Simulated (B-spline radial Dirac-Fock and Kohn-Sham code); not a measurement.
# Binding energies of Ra²²⁺

System: radium as Ra²²⁺, configuration [Kr] 4d10 4f14 5s2 5p4; nuclear rms radius 5.7211 fm (A = 226).

Model: Dirac-Fock (average of configuration) total-energy differences with a finite nucleus, the Breit interaction including its frequency dependence, and self-energy and vacuum-polarisation corrections. Program: a B-spline atomic structure program. Electron correlation is not included. Energies are counted from the vacuum level. Subshells whose hole state is unreliable or did not converge are left out.

All terms are in eV, carry their sign (relaxation lowers the binding energy) and add up to the binding energy; ⟨r⟩ is the mean radius of the orbital in the initial state.

| subshell | −ε (Koopmans) | relaxation | Gaunt | retardation | self-energy | vacuum polarisation | binding energy | ⟨r⟩ (bohr) |
| --- | --- | --- | --- | --- | --- | --- | --- | --- |
| 1s | 105178.8 | -88.40 | -454.96 | 43.55 | -285.71 | 66.97 | 104460.3 | 0.015 |
| 2s | 19917.8 | -48.62 | -54.09 | 4.12 | -45.34 | 10.16 | 19784.0 | 0.060 |
| 2p1/2 | 19169.2 | -53.99 | -91.53 | 9.05 | -3.02 | 0.99 | 19030.7 | 0.049 |
| 2p3/2 | 16088.8 | -48.87 | -59.37 | 13.75 | -4.04 | -0.32 | 15989.9 | 0.059 |
| 3s | 5403.0 | -23.29 | -10.66 | 0.81 | -10.64 | 2.36 | 5361.6 | 0.157 |
| 3p1/2 | 5065.0 | -24.68 | -18.10 | 1.52 | -0.97 | 0.25 | 5023.0 | 0.148 |
| 3p3/2 | 4354.7 | -21.98 | -11.36 | 2.77 | -1.05 | -0.10 | 4323.0 | 0.165 |
| 3d3/2 | 3816.1 | -25.28 | -8.23 | 0.82 | 0.70 | -0.11 | 3784.0 | 0.143 |
| 3d5/2 | 3669.9 | -24.35 | -5.80 | 0.89 | 0.32 | -0.10 | 3640.9 | 0.148 |
| 4s | 1742.5 | -6.29 | -2.59 | 0.22 | -2.79 | 0.62 | 1731.7 | 0.342 |
| 4p1/2 | 1590.7 | -6.37 | -4.35 | 0.37 | -0.20 | 0.06 | 1580.2 | 0.342 |
| 4d3/2 | 1161.0 | -5.43 | -1.51 | 0.15 | 0.20 | -0.03 | 1154.4 | 0.373 |
| 4d5/2 | 1126.1 | -5.06 | -0.94 | 0.17 | 0.11 | -0.03 | 1120.4 | 0.383 |
| 4f5/2 | 806.3 | -5.64 | -0.13 | -0.03 | 0.17 | -0.02 | 800.7 | 0.374 |
| 4f7/2 | 797.6 | -5.44 | 0.13 | -0.03 | 0.14 | -0.02 | 792.4 | 0.379 |
| 5s | 722.3 | -0.66 | -0.74 | 0.07 | -0.77 | 0.17 | 720.4 | 0.691 |
| 5p | 627.3 | -0.55 | -0.85 | 0.17 | -0.05 | 0.00 | 626.0 | 0.766 |

For the deepest level, K (1s), the Breit terms make up -0.394 % of the binding energy, QED -0.209 % and orbital relaxation -0.085 %.

Spin-orbit splittings: 2p 3040.8 eV, 3p 700.1 eV, 3d 143.2 eV, 4d 34.00 eV, 4f 8.26 eV.

Going to the tabulated ground configuration of the next ion removes an electron from O2,3 (5p), computed at 626.0 eV. NIST lists 630 ± 30 eV as the ionisation energy of this species (theoretical), +4.03 eV from the computed value, within the stated uncertainty.
